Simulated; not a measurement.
Reaction (redistribution): `C[Si](O)(F)S` + `C[O][Ge][F]` → `CO[Si](C)(O)F` + `[F][Ge][SH]`

Calculated with an electronic-structure code (gas phase, PBE0-D4/def2-TZVP geometries, no zero-point term in ΔE). CCSD(T)/CBS adds triple-zeta CCSD(T) − MP2 to the extrapolated MP2 energy (def2 sets, frozen cores). Functionals use def2-TZVPP. For Ge outer-core shells are correlated without core-valence functions, which leaves a few kJ/mol of doubt a bond. Scalar relativity is left out up to krypton. One conformer a species, not always the lowest.

| level | ΔE (kJ/mol) | difference from CCSD(T)/CBS |
| --- | --- | --- |
| PBE-D4 | -47.3 | 5.4 |
| PBE0-D4 | -53.1 | -0.4 |
| ωB97M-V | -51.2 | 1.5 |
| B2PLYP | -53.0 | -0.3 |
| PBE | -47.8 | 4.9 |
| r2SCAN | -53.9 | -1.2 |
| PBE0 | -53.5 | -0.8 |
| HF/def2-TZVPP | -67.7 | -15.0 |
| MP2/def2-TZVPP | -48.6 | 4.1 |
| SCS-MP2/def2-TZVPP | -50.3 | 2.4 |
| HF/def2-QZVPP | -68.6 | -15.9 |
| MP2/def2-QZVPP | -48.9 | 3.8 |
| SCS-MP2/def2-QZVPP | -50.7 | 2.0 |
| HF/CBS(def2) | -68.8 | -16.1 |
| MP2/CBS(def2) | -48.5 | 4.2 |
| CCSD/CBS(def2) | -55.2 | -2.5 |
| CCSD(T)/CBS | -52.7 | 0 |

Largest T1 diagnostic among the species: 0.015.

In def2-TZVPP, CCSD(T) changes the Hartree–Fock value by +14.8 kJ/mol (the triples alone add +2.5 kJ/mol) and MP2 changes it by +19.1 kJ/mol. From PBE to PBE0 (25 % exact exchange), in def2-TZVPP and without D4, ΔE moves by −5.7 kJ/mol.

CCSD(T)/CBS has its own doubt, a few kJ/mol and more with outer-core shells, so smaller differences from it don't rank the levels.

Wall times of runs on species here (4 to 13 atoms): PBE0-D4/def2-TZVPP single point (4 runs), 0.95 to 3.1 s each on 2 to 4 threads, plus one NVIDIA H100 GPU for one of the runs; CCSD(T)/def2-QZVPP single point, 1.9 min on 4 threads. They ran on AMD EPYC 7R13 or Arm Neoverse V1 (where recorded). Some hosts and some GPUs were shared with other jobs. The program was a development build.
